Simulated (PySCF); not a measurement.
Isomers of C4H7NO2Si, mass 129.025 u with the commonest isotopes. Computed with CAM-B3LYP/def2-SVPD in PySCF (dipole) on a GFN2-xTB geometry, gas phase. One conformer each, none proved a minimum here; rigid rotors.

Question: Order these by dipole moment, largest first.
A. `[O:1]=[C:2]([OH:3])[C:4]#[C:5][CH2:6][NH:7][SiH3:8]` with O1–C2–O3–H 0°, C5–C6–N7–Si8 -148°
B. `[CH2:1]=[C:2]1[CH:3]=[N:4][Si@@H:5]([O:6][CH3:7])[O:8]1` with N4–Si5–O6–C7 -93°
C. `[H]/[N:8]=[C:7]1\[C:2](=[CH2:1])[O:3][SiH2:4][O:5][CH2:6]1` with C1–C2–O3–Si4 169°, C2–O3–Si4–O5 15°, O3–Si4–O5–C6 14°, Si4–O5–C6–C7 -43°
D. `[O:1]=[CH:2][NH:3][Si@@H:4]1[CH:5]=[CH:6][CH2:7][O:8]1` with O1–C2–N3–Si4 4°, C2–N3–Si4–C5 -82°, N3–Si4–C5–C6 -116°, C5–C6–C7–O8 5°, C6–C7–O8–Si4 -11°, N3–Si4–O8–C7 132°
E. `[H]/[N:7]=[CH:6]/[C:5]1=[CH:4][Si@H:3]([O:2][CH3:1])[O:8]1` with C1–O2–Si3–C4 104°, C4–C5–C6–N7 0°

Answer: D (3.17 D), A (2.23 D), E (1.71 D), C (1.51 D), B (0.54 D).

Question: Order these by out-of-plane moment Σ m c² = (Ia + Ib − Ic)/2, smallest first.
A. `[CH2:1]=[C:2]1[CH:3]=[N:4][Si@@H:5]([O:6][CH3:7])[O:8]1` with N4–Si5–O6–C7 -93°
B. `[O:1]=[C:2]([OH:3])[C:4]#[C:5][CH2:6][NH:7][SiH3:8]` with O1–C2–O3–H 0°, C5–C6–N7–Si8 -148°
C. `[H]/[N:7]=[CH:6]/[C:5]1=[CH:4][Si@H:3]([O:2][CH3:1])[O:8]1` with C1–O2–Si3–C4 104°, C4–C5–C6–N7 0°
D. `[H]/[N:8]=[C:7]1\[C:2](=[CH2:1])[O:3][SiH2:4][O:5][CH2:6]1` with C1–C2–O3–Si4 169°, C2–O3–Si4–O5 15°, O3–Si4–O5–C6 14°, Si4–O5–C6–C7 -43°
E. `[O:1]=[CH:2][NH:3][Si@@H:4]1[CH:5]=[CH:6][CH2:7][O:8]1` with O1–C2–N3–Si4 4°, C2–N3–Si4–C5 -82°, N3–Si4–C5–C6 -116°, C5–C6–C7–O8 5°, C6–C7–O8–Si4 -11°, N3–Si4–O8–C7 132°

Answer: B (9.42 u·Å²), D (11.13 u·Å²), A (20.90 u·Å²), E (23.28 u·Å²), C (23.62 u·Å²).

Question: Order these by rotational constant A, smallest first.
A. `[CH2:1]=[C:2]1[CH:3]=[N:4][Si@@H:5]([O:6][CH3:7])[O:8]1` with N4–Si5–O6–C7 -93°
B. `[O:1]=[C:2]([OH:3])[C:4]#[C:5][CH2:6][NH:7][SiH3:8]` with O1–C2–O3–H 0°, C5–C6–N7–Si8 -148°
C. `[H]/[N:7]=[CH:6]/[C:5]1=[CH:4][Si@H:3]([O:2][CH3:1])[O:8]1` with C1–O2–Si3–C4 104°, C4–C5–C6–N7 0°
D. `[H]/[N:8]=[C:7]1\[C:2](=[CH2:1])[O:3][SiH2:4][O:5][CH2:6]1` with C1–C2–O3–Si4 169°, C2–O3–Si4–O5 15°, O3–Si4–O5–C6 14°, Si4–O5–C6–C7 -43°
E. `[O:1]=[CH:2][NH:3][Si@@H:4]1[CH:5]=[CH:6][CH2:7][O:8]1` with O1–C2–N3–Si4 4°, C2–N3–Si4–C5 -82°, N3–Si4–C5–C6 -116°, C5–C6–C7–O8 5°, C6–C7–O8–Si4 -11°, N3–Si4–O8–C7 132°

Answer: D (2812 MHz), E (4461 MHz), A (4850 MHz), B (6089 MHz), C (6909 MHz).

```
                  SMILES  point group  Ia (u·Å²)  Ib (u·Å²)  Ic (u·Å²)      κ  μa (D)  μb (D)  μc (D)
       O=C(O)C#CCN[SiH3]           C1      83.00     982.20    1046.35  -0.99    1.88    0.93    0.76
  [H]/N=C1/CO[SiH2]OC1=C           C1     179.70     289.31     446.75  -0.27    0.08    1.44    0.47
      O=CN[Si@@H]1C=CCO1           C1     113.28     438.53     505.25  -0.91    1.96    1.37    2.08
    C=C1C=N[Si@@H](OC)O1           C1     104.20     446.72     509.13  -0.93    0.44    0.01    0.31
[H]/N=C/C1=C[Si@H](OC)O1           C1      73.15     609.70     635.61  -0.99    1.63    0.14    0.51
```

Time and hardware: 5 timed runs behind this (TDDFT CAM-B3LYP/def2-SVPD; inputs of 15 atoms) took 47 s to 1.8 min of wall time each (median 1.7 min), on one thread of Arm Neoverse N1 or Arm Neoverse V1. The hosts were shared, so the times are rough.
